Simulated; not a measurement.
A nudged elastic band was laid between two geometries of BCl2F + H2 (6 atoms, charge 0, multiplicity 1).

Level of theory: RKS PBE-D4/def2-SVP.

```
movable images  : 9
climbing image  : yes
spring          : 5.0 eV/Å²
optimiser       : quadratic models (default)
start path      : through a guess of the saddle point
force threshold : 0.03 eV/Å
iteration limit : 52
end points      : relaxed
```

Image 0:

```xyz
6
Properties=species:S:1:pos:R:3
B -0.024 0.530 0.104
Cl -0.005 0.930 1.812
F 1.119 0.285 -0.516
Cl -1.522 0.457 -0.804
H -0.292 -2.568 0.586
H -0.105 -2.282 1.275
```

Image 10:

```xyz
6
Properties=species:S:1:pos:R:3
B -0.077 -0.369 -0.581
Cl -0.023 -0.099 2.512
F 1.082 0.255 -0.727
Cl -1.564 0.509 -0.911
H -0.103 -1.553 -0.324
H -0.142 -1.391 2.488
```

Which bonds break or form, and what moves?

Bonds broken: B1–Cl2, H5–H6. Bonds formed: B1–H5, Cl2–H6. BCl2F + H2 becomes BClFH + ClH.

What energy profile does the band end with?

The forces met the threshold. The highest image is number 6 of 0 to 10, 128.1 kJ/mol above the first end and 63.6 kJ/mol above the last; the last end lies 64.5 kJ/mol above the first. A vibrational analysis at the climbing image gives one clearly imaginary mode, 725i cm⁻¹: a first-order saddle point. The orbitals stay closed-shell, which can raise the energy where a bond breaks towards radicals; this wasn't checked here.

| image | path coordinate (Å) | energy (kJ/mol) | B1–Cl2 (Å) | H5–H6 (Å) | B1–H5 (Å) |
| --- | --- | --- | --- | --- | --- |
| 0 | 0.00 | 0.0 | 1.75 | 0.77 | 3.15 |
| 1 | 0.36 | 1.0 | 1.75 | 0.77 | 2.84 |
| 2 | 0.72 | 5.6 | 1.76 | 0.77 | 2.52 |
| 3 | 1.08 | 18.3 | 1.77 | 0.77 | 2.19 |
| 4 | 1.44 | 46.0 | 1.81 | 0.78 | 1.84 |
| 5 | 1.79 | 93.1 | 1.92 | 0.86 | 1.52 |
| 6 | 2.15 | 128.1 | 2.13 | 1.08 | 1.32 |
| 7 | 2.60 | 92.5 | 2.53 | 1.46 | 1.23 |
| 8 | 3.05 | 70.5 | 2.94 | 1.83 | 1.22 |
| 9 | 3.51 | 66.0 | 3.10 | 2.29 | 1.21 |
| 10 | 3.96 | 64.5 | 3.11 | 2.82 | 1.21 |

What is the geometry of the highest image?


```xyz
6
Properties=species:S:1:pos:R:3
B -0.075 -0.299 0.030
Cl -0.077 0.103 2.118
F 1.115 0.072 -0.450
Cl -1.581 0.257 -0.720
H -0.124 -1.604 0.243
H -0.087 -1.177 1.237
```

What are the harmonic wavenumbers there?

725i, 187, 274, 385, 670, 752, 833, 1024, 1260, 1329, 1599, 2120 cm⁻¹.

The band took 45 iterations and roughly 11 core-minutes.

Run time: 11 min on 1 thread of Intel(R) Xeon(R) Platinum 8488C (Sapphire Rapids), with other jobs on the host, peak memory 0.14 GiB.
